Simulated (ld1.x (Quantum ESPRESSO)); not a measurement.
**lithium: excitation energies, all-electron against PAW**

```
Element                 : Li
Generator               : ld1.x (Quantum ESPRESSO) 7.5
Type                    : PAW
Functional              : LDA (PZ)
Relativity              : scalar-relativistic
Frozen core             : none
Valence charge          : 3
Reference configuration : 1s2 2s1 2p0
Partial waves           : 1s (bound): rcut 0.95, rcutus 1.10 bohr; 2s (bound): rcut 0.95, rcutus 1.10 bohr; 2p (bound, empty): rcut 3.45, rcutus 4.30 bohr; 2p channel at 0.6 Ry: rcut 3.45, rcutus 4.30 bohr; 3d channel at 0.35 Ry: rcut 4.00, rcutus 5.15 bohr; 3d channel at 3 Ry: rcut 4.00, rcutus 5.15 bohr
Local potential         : all-electron potential smoothed inside 1.85 bohr (lloc = -1)
Core correction         : none
Augmentation charge     : BESSEL, radius 0.95 bohr
```

Energies are relative to the spin-unpolarised reference configuration 1s2 2s1 2p0; without spin polarisation the order of configurations can differ from experiment. Spin-polarised rows fill each open shell by Hund’s rule, majority spin first.

Its overlap operator is not positive definite in a basis up to 400 Ry (lowest eigenvalue p -0.74), so the file is unfit for use: the generalised eigenproblem breaks down once the basis is large enough, and its test numbers describe a broken file.

| valence configuration | charge | ΔE all-electron (eV) | error AE − PS (meV) |
| --- | --- | --- | --- |
| 1s2 2s0 2p0 | +1 | 5.239 | 0.0 |
| 1s2 2s0.5 2p0 | +0.5 | 2.045 | 0.0 |
| 1s2 2s0 2p1 | 0 | 1.754 | +5.4 |
| 1s1 2s1 2p0 | +1 | 67.377 | -47 |
| 1s2 2s1 2p0 (spin-polarised) | 0 | -0.233 | 0.0 |
| 1s2 2s0.5 2p0 (spin-polarised) | +0.5 | 1.953 | 0.0 |

Levels in the configuration 1s2 2s0.5 2p0 (spin-polarised):

| level | all-electron (eV) | pseudo (eV) |
| --- | --- | --- |
| 1s up | -54.982 | -54.982 |
| 2s up | -5.584 | -5.584 |
| 1s down | -54.854 | -54.854 |

The ghost test of this file was not conclusive.

Cost: the calculation behind this took 0.86 s of wall time on one thread (processor not recorded).
